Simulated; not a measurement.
Consider the formal exchange of groups at a Ge–B bond: `N[B]([GeH3])CF` + `ClC1CO1` → `[GeH3][CH]1CO1` + `NB(Cl)CF`.

Isolated molecules relaxed with PBE0-D4/def2-TZVP; ΔE leaves out vibrations. CCSD(T)/CBS adds triple-zeta CCSD(T) − MP2 to the extrapolated MP2 energy (def2 sets, frozen cores). DFT in def2-TZVPP. B3LYP here is the variant with VWN-RPA as its local correlation; programs differ in this. For Ge outer-core shells are correlated without core-valence functions, which leaves a few kJ/mol of doubt a bond. Scalar relativity is left out up to krypton. One conformer a species, not always the lowest.

Is it downhill or uphill in electronic energy at CCSD(T)/CBS, and by how much? (Estimate.)

Computed: Downhill: ΔE = -116.5 kJ/mol.

What do these levels give: PBE-D4, PBE0-D4, B3LYP-D4, ωB97M-V, PBE, r2SCAN, PBE0, SCS-MP2/def2-TZVPP, CCSD/def2-TZVPP, CCSD(T)/def2-TZVPP, HF/def2-QZVPP, MP2/CBS(def2)? (Estimate.)

The calculation gave: PBE-D4 -103.8, PBE0-D4 -110.2, B3LYP-D4 -112.4, ωB97M-V -115.8, PBE -103.8, r2SCAN -113.1, PBE0 -110.3, SCS-MP2/def2-TZVPP -122.8, CCSD/def2-TZVPP -119.5, CCSD(T)/def2-TZVPP -117.7, HF/def2-QZVPP -127.5, MP2/CBS(def2) -123.4 kJ/mol.

Largest T1 diagnostic among the species: 0.012.

From PBE to PBE0 (25 % exact exchange), in def2-TZVPP and without D4, ΔE moves by −6.5 kJ/mol.

Wall-clock times of runs on species here (7 to 12 atoms): PBE-D4/def2-TZVPP single point (4 runs), 1.3 to 3.4 s each; CCSD(T)/def2-TZVPP single point (4 runs), 25 s to 7.4 min each. They ran on 2 to 4 threads of Arm Neoverse V1 or Intel Xeon Platinum 8488C (where recorded). Some hosts were shared, so the times are rough. The program was a development build.
